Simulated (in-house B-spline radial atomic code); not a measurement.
Radial electron density of U, [Rn] 5f3 6d1 7s2. Level of theory: scalar-relativistic (X2C) SCAN, spin-polarised, spherical fractional occupations, Fermi nucleus of rms radius 5.8571 fm; calculated with an all-electron radial atomic-structure program (B-spline basis).

One-electron X2C: radii and densities carry no picture-change correction, so inner-shell <1/r> comes out high (for 1s by about 2 % at Z = 33, 5 % at 54, 10 % at 75, 30 % at 118) and <r> low.

Columns: r (bohr), 4πr²n(r) (electrons per bohr), bar.

```
0.000217    6.295 ##
0.000276     8.52 ##
 0.00035    11.38 ###
0.000443    15.06 ####
0.000562    19.84 #####
0.000713    25.94 ######
0.000904    33.63 ########
 0.00115    43.31 ###########
 0.00145    54.62 #############
 0.00184    68.31 #################
 0.00234    83.99 ####################
 0.00296    100.4 ########################
 0.00376    116.8 ############################
 0.00476    130.8 ################################
 0.00604      140 ##################################
 0.00766    142.1 ###################################
 0.00971    136.5 #################################
  0.0123    125.8 ###############################
  0.0156    116.9 ############################
  0.0198    119.1 #############################
  0.0251    137.3 #################################
  0.0318    164.5 ########################################
  0.0404    180.9 ############################################
  0.0512    170.5 #########################################
  0.0649    146.8 ####################################
  0.0823    144.7 ###################################
   0.104    167.4 #########################################
   0.132    168.1 #########################################
   0.168    126.9 ###############################
   0.213    105.4 ##########################
    0.27    122.3 ##############################
   0.342    113.4 ############################
   0.434    68.96 #################
    0.55    43.39 ###########
   0.698    37.81 #########
   0.885    27.53 #######
    1.12    16.64 ####
    1.42    11.14 ###
     1.8    7.368 ##
    2.29     3.86 #
     2.9    1.875 
    3.68    1.056 
    4.66   0.5955 
    5.91   0.2421 
     7.5  0.05945 
    9.51 0.008245 
    12.1 0.0005619 
    15.3 1.906e-05
```

On this grid the curve has 4 maxima, near 0.00766, 0.0404, 0.132, 0.27 bohr.

The 5f up radial function P(r) = rR(r), positive near the nucleus:

| r (bohr) | P |
| --- | --- |
| 0.0198 | 0.001326 |
| 0.0318 | 0.006442 |
| 0.0512 | 0.02773 |
| 0.0823 | 0.09765 |
| 0.132 | 0.2532 |
| 0.213 | 0.4171 |
| 0.342 | 0.2734 |
| 0.55 | -0.314 |
| 0.885 | -0.8228 |
| 1.42 | -0.7807 |
| 2.29 | -0.4274 |
| 3.68 | -0.1533 |
| 5.91 | -0.03582 |
| 9.51 | -0.003821 |

The run behind this needed 0.59 s (wall time) on one thread (processor not recorded).
